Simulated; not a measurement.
Consider the formal exchange of groups at a C–S bond: `C[S][Al]([F])[F]` + `C[O][GaH][SH]` → `C[O][Ga]([CH3])[SH]` + `[F][Al]([F])[SH]`.

Isolated molecules relaxed with PBE0-D4/def2-TZVP; ΔE leaves out vibrations. CCSD(T)/CBS is the MP2 limit (def2-TZVPP, def2-QZVPP) plus CCSD(T) − MP2 in def2-TZVPP, frozen cores. Functionals use def2-TZVPP. B3LYP here is the variant with VWN-RPA as its local correlation; programs differ in this. For Ga outer-core shells are correlated without core-valence functions, which leaves a few kJ/mol of doubt a bond. Scalar relativity is left out up to krypton. One conformer a species, not always the lowest.

CCSD(T)/CBS gives -14.6 kcal/mol.

Q: Another level gave -12.8 kcal/mol. Which?
A. CCSD(T)/def2-TZVPP
B. B2PLYP/def2-TZVPP
C. B3LYP-D4/def2-TZVPP
D. revPBE-D4/def2-TZVPP

A: C. B3LYP-D4 -12.8, CCSD(T)/def2-TZVPP -14.9, revPBE-D4 -11.7, B2PLYP -13.9 kcal/mol.

Q: What do rigid-rotor, harmonic-oscillator terms from PBE0-D4/def2-TZVP frequencies (298.15 K, 1 bar) make of the CCSD(T)/CBS value? (Best estimate.)

A: the program gave: ΔZPE = -0.6 kcal/mol, ΔH = -15.0 kcal/mol, ΔS = 5 J/(mol·K), ΔG = -15.3 kcal/mol. Modes under 50 cm⁻¹ make the entropy rough.

Largest T1 diagnostic among the species: 0.014.

Leaving LDA and LC-ωPBE aside and taking each functional with its dispersion term where it has one, the values, not all of them listed here, spread over 2.4 kcal/mol, from PBE-QIDH to revPBE-D4. In def2-TZVPP, CCSD(T) changes the Hartree–Fock value by −1.9 kcal/mol (the triples alone add +0.1 kcal/mol) and MP2 changes it by −2.5 kcal/mol.

CCSD(T)/CBS has its own doubt, a few kJ/mol and more with outer-core shells, so smaller differences from it don't rank the levels.

Wall-clock times of runs on species here (5 to 12 atoms): revPBE-D4/def2-TZVPP single point (4 runs), 0.7 to 19 s each on 2 to 4 threads, plus one NVIDIA H100 GPU for one of the runs; CCSD(T)/def2-QZVPP single point, 5.4 min on one NVIDIA H100 GPU, with 2 threads. The processor wasn't recorded. Some GPUs were shared, and the program was a development build.
